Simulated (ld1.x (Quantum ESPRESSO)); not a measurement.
# Scattering properties, ultrasoft potential for C (Z = 6)

```json
{"Element": "C (Z = 6)", "Generator": "ld1.x (Quantum ESPRESSO) 7.5", "Type": "ultrasoft", "Functional": "PBE", "Relativity": "scalar-relativistic", "Frozen core": "[He]", "Valence charge": "4", "Reference configuration": "2s2 2p2", "Partial waves": "2s (bound): rcut 1.30, rcutus 1.40 bohr; 2s channel at -0.2 Ry: rcut 1.30, rcutus 1.40 bohr; 2p (bound): rcut 2.00, rcutus 2.55 bohr; 2p channel at 0.15 Ry: rcut 2.00, rcutus 2.55 bohr; 3d channel at 0.3 Ry: rc 2.25 bohr", "Local potential": "the d channel", "Core correction": "Bessel-smoothed model core, default radius (core density twice the valence density)", "Augmentation charge": "built from norm-conserving waves at rcut, not smoothed further"}
```

The phase is arctan(r·u′/u) with u = r·R(r), unwrapped; energies in Ry, scanned from -3 to 5 Ry. A pole is an energy at which the radial function vanishes at the test radius. The pseudo phase is shifted by a multiple of π to meet the all-electron one at the reference energy, and phase errors are pseudo minus all-electron; the curves can meet again beyond the range given. Levels narrower than the energy grid can be missing from the lists of poles.

```
channel  radius (bohr)  reference energy (Ry)  poles, all-electron  poles, pseudo  unbroken range about the reference energy with phases within 0.05 rad  phase error 1 Ry above the reference energy (rad)
      s           2.76                  -1.01          -0.76, 4.14    -0.76, 4.17                                                        the whole range                                             -0.000
      p           2.76                  -0.39          -0.07, 4.04    -0.07, 3.76                                                              below 1.4                                             -0.002
      d           2.76                   0.30                 2.78           2.80                                                              below 4.6                                             +0.002
```

Phases in the d channel:

| E (Ry) | all-electron | pseudo |
| --- | --- | --- |
| -3.00 | 1.377 | 1.377 |
| -2.52 | 1.362 | 1.362 |
| -2.04 | 1.343 | 1.343 |
| -1.56 | 1.319 | 1.319 |
| -1.08 | 1.286 | 1.286 |
| -0.60 | 1.237 | 1.237 |
| -0.12 | 1.154 | 1.154 |
| 0.36 | 0.986 | 0.986 |
| 0.84 | 0.499 | 0.500 |
| 1.32 | -0.690 | -0.688 |
| 1.80 | -1.265 | -1.263 |
| 2.28 | -1.462 | -1.460 |
| 2.76 | -1.567 | -1.563 |
| 3.24 | -1.645 | -1.639 |
| 3.72 | -1.724 | -1.714 |
| 4.20 | -1.835 | -1.814 |
| 4.68 | -2.074 | -2.005 |

Time and hardware: the run behind this took 0.99 s of wall time on one thread (processor not recorded).
